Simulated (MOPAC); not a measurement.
MOPAC input (PM3):

```
PM3 FORCE THERMO(298,298) PRECISE LET CHARGE=1 GEO-OK AUX(PRECISION=9) THREADS=1
BrZn

Zn    0.00000000 1    0.00000000 1   -1.13560876 1
Br   -0.00000000 1    0.00000000 1    0.96531215 1
```

From the last part of the output:

```
    Br    2   0.693246   0.693223

          HEAT OF FORMATION =     248.442779 KCALS/MOLE

          ZERO POINT ENERGY       0.259 KCAL/MOL

           NORMAL COORDINATE ANALYSIS (Total motion = 1 Angstrom)

   Root No.       1

                 1 Sig

                 180.9

           1    0.5500
           2    0.0000
           3   -0.0000
           4   -0.4500
           5    0.0000
           6    0.0000

           MASS-WEIGHTED COORDINATE ANALYSIS (NORMAL COORDINATES)

   Root No.       1

                 1 Sig

                 180.9

           1    0.7416
           2    0.0000
           3   -0.0000
           4   -0.6708
           5    0.0000
           6    0.0000

          DESCRIPTION OF VIBRATIONS

 VIBRATION          1    1Sig        ATOM PAIR     ENERGY CONTRIBUTION    RADIAL
 FREQUENCY           180.89         Zn1 -- Br2        +100.0% (100.0%)    100.0%
 TRANSITION DIPOLE   1.4055
 TRAVEL (Ang.)       0.1018
 REDUCED MASS       35.9580
 EFFECTIVE MASS     71.7359
 FORCE CONSTANT      0.6932

      SYMMETRY NUMBER FOR POINT-GROUP C*v =  1

          SYSTEM IS A GROUND STATE

 BrZn

          MOLECULE IS LINEAR

          THERE ARE  1 GENUINE VIBRATIONS IN THIS SYSTEM
          THIS THERMODYNAMICS CALCULATION IS LIMITED TO
          MOLECULES WHICH HAVE NO INTERNAL ROTATIONS

                    CALCULATED THERMODYNAMIC PROPERTIES
                                          *
   TEMP. (K)   PARTITION FUNCTION   H.O.F.    ENTHALPY  HEAT CAPACITY ENTROPY
                                   KCAL/MOL   CAL/MOLE    CAL/K/MOL  CAL/K/MOL

 298.00  VIB.     0.1717D+01                   370.7601     1.8656     2.3182
         ROT.     0.1950D+04                   592.1869     1.9872    17.0415
         INT.     0.3348D+04                   962.9470     3.8528    19.3597
         TRA.     0.1693D+28                  1480.4672     4.9680    40.8292
         TOT.                      248.443    2443.4142     8.8208    60.1889

   *: NOTE: HEATS OF FORMATION ARE RELATIVE TO THE
            ELEMENTS IN THEIR STANDARD STATE AT 298K
              (=  Standard Enthalpy of Formation).

            Hvib:  Zero-point energy is not included.
                   frequencies of less than zero cm-1 are not included.
            Hrot = (3/2)RT
            Htra = (3/2)RT + pV = (5/2)RT

            Heat capacity is Cp, not Cv

          For more information, see: HTTP://OpenMOPAC.net/Manual/thermochemistry.html

           FORCE CONSTANT IN CARTESIAN COORDINATES (Millidynes/A)

    ATOM   CHEMICAL       X               Y               Z
   NUMBER   SYMBOL  FORCE CONSTANT  FORCE CONSTANT  FORCE CONSTANT

      1      Zn        0.693245        0.000655        0.000655
      2      Br        0.693245        0.000655        0.000655

 **********************
 *                    *
 * JOB ENDED NORMALLY *
 *                    *
 **********************

 == MOPAC DONE ==
```

The dipole moment of an ion depends on the origin.
